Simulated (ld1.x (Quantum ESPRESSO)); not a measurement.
# Scattering properties, RRKJ potential for Pa (Z = 91)

```
Element                 : Pa (Z = 91)
Generator               : ld1.x (Quantum ESPRESSO) 7.5
Type                    : norm-conserving RRKJ (Kleinman–Bylander form)
Functional              : Wu–Cohen
Relativity              : scalar-relativistic
Frozen core             : [Xe] 4f14 5d10
Valence charge          : 13
Reference configuration : 5f1.5 6s2 6p6 6d1.5 7s2 7p0
Partial waves           : 6s (bound): rc 2.65 bohr; 6p (bound): rc 2.85 bohr; 5f (bound): rc 1.40 bohr; 6d (bound): rc 4.20 bohr
Local potential         : the d channel
Core correction         : Bessel-smoothed model core inside 1.25 bohr
```

Occupied shells without a wave of their own: 7s. They enter only through the test configuration that unscreens the potential, and ld1.x also counts them in the model core charge.

The phase is arctan(r·u′/u) with u = r·R(r), unwrapped; energies in Ry, scanned from -5 to 5 Ry. A pole is an energy at which the radial function vanishes at the test radius. The pseudo phase is shifted by a multiple of π to meet the all-electron one at the reference energy, and phase errors are pseudo minus all-electron; the curves can meet again beyond the range given. Levels narrower than the energy grid can be missing from the lists of poles.

**Question.** For each channel, where are the poles, and over which energies does the pseudopotential scatter like the atom?

**Answer.**

```csv
channel,radius (bohr),reference energy (Ry),"poles, all-electron","poles, pseudo",unbroken range about the reference energy with phases within 0.05 rad,phase error 1 Ry above the reference energy (rad)
s,4.57,-3.46,"0.13, 3.03","-0.12, 2.12",below -0.8,+0.000
p,4.57,-1.72,"-1.70, 0.87, 4.07","-1.70, 0.78, 3.62",below -0.2,-0.001
d,4.57,-0.20,"-0.03, 2.13","-0.03, 2.10",below 3.1,+0.037
f,4.57,-0.27,"-0.26, 1.51, 4.14","-0.26, 1.56, 4.59",below 0.5,+0.073
```

The potential misses its own reference levels by up to 1.2 eV, so it is not fit for use. ld1.x takes every shell without a wave as core, so the model core holds the 7s electrons as well and exchange and correlation see them twice. This cancels in the reference configuration, but the file is broken for other ones, and its errors say nothing about a proper core correction.

Phases in the p channel:

| E (Ry) | all-electron | pseudo |
| --- | --- | --- |
| -5.00 | 1.470 | 1.470 |
| -4.48 | 1.463 | 1.463 |
| -3.96 | 1.456 | 1.456 |
| -3.44 | 1.446 | 1.446 |
| -2.92 | 1.434 | 1.434 |
| -2.40 | 1.417 | 1.417 |
| -1.88 | 1.381 | 1.381 |
| -1.36 | -1.774 | -1.774 |
| -0.84 | -1.856 | -1.856 |
| -0.32 | -2.152 | -2.163 |
| 0.20 | -4.248 | -4.306 |
| 0.72 | -4.670 | -4.695 |
| 1.24 | -4.798 | -4.835 |
| 1.76 | -4.959 | -5.124 |
| 2.28 | -6.190 | -7.350 |
| 2.80 | -7.622 | -7.730 |
| 3.32 | -7.772 | -7.821 |
| 3.84 | -7.834 | -7.876 |
| 4.36 | -7.878 | -7.934 |
| 4.88 | -7.924 | -8.051 |

Cost: the run behind this took 6.5 s of wall time on one thread (processor not recorded).
